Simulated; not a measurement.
The dubnium anion Db- inside a hard spherical wall (all orbitals vanish at R), configuration held at [Rn] 5f14 6d4 7s2 and not refilled when levels cross. Method: scalar-relativistic Kohn-Sham, r2SCAN, spin-unpolarised, spherical densities, finite nucleus; meta-GGA in the generalised Kohn-Sham scheme; Fermi nuclear charge, rms radius 5.96 fm (estimated from 0.836 A^(1/3) + 0.57 fm); computed with a radial shooting solver on a logarithmic mesh with Libxc functionals. Eigenvalues in eV, with the zero of energy where the potential of the charges vanishes at infinity; a dash marks a level that is unbound or too diffuse for the functional's potential to be trusted. A positive occupied level is held by the wall or, in an anion where self-interaction has pushed it up, behind a barrier. The pressure on the wall is -dE/dV.

| R (bohr) | E (hartree) | kinetic (hartree) | e(6p) | e(5f) | e(7s) | e(7p, empty) | e(6d) | e(7d, empty) | pressure (GPa) |
|---|---|---|---|---|---|---|---|---|---|
| 20 | -39453.1078 | 49661.736 | -32.786 | -18.833 | -1.965 | 1.836 | 1.863 | 2.339 | 0.00369 |
| 12 | -39453.1003 | 49661.718 | -31.758 | -17.796 | -1.161 | 3.050 | 2.748 | 5.372 | 0.0336 |
| 10 | -39453.0934 | 49661.732 | -31.266 | -17.296 | -0.826 | 3.645 | 3.161 | 7.272 | 0.130 |
| 7 | -39453.0347 | 49661.981 | -29.159 | -15.131 | 0.660 | 6.254 | 4.943 | 14.110 | 2.51 |
| 4 | -39452.0045 | 49665.904 | -18.491 | -3.616 | 13.200 | 26.978 | 15.827 | 50.693 | 183 |
| 3.5 | -39451.0857 | 49669.411 | -13.788 | 1.739 | 21.921 | 40.662 | 21.800 | 70.936 | 499 |
| 3 | -39449.0230 | 49677.538 | -5.987 | 10.611 | 39.169 | 66.137 | 32.464 | 105.81 | 1620 |
| 2.5 | -39443.6118 | 49698.870 | 9.555 | 27.263 | 77.690 | 118.59 | 54.353 | 172.57 | 6560 |
| 1.5 | -39355.5553 | 50010.529 | 179.55 | 155.62 | 479.41 | 596.83 | 279.94 | 714.54 | 296000 |

Timing: 9 timed runs behind this took 0.17 to 0.37 s of wall time each (median 0.18 s), on one thread (processor not recorded).
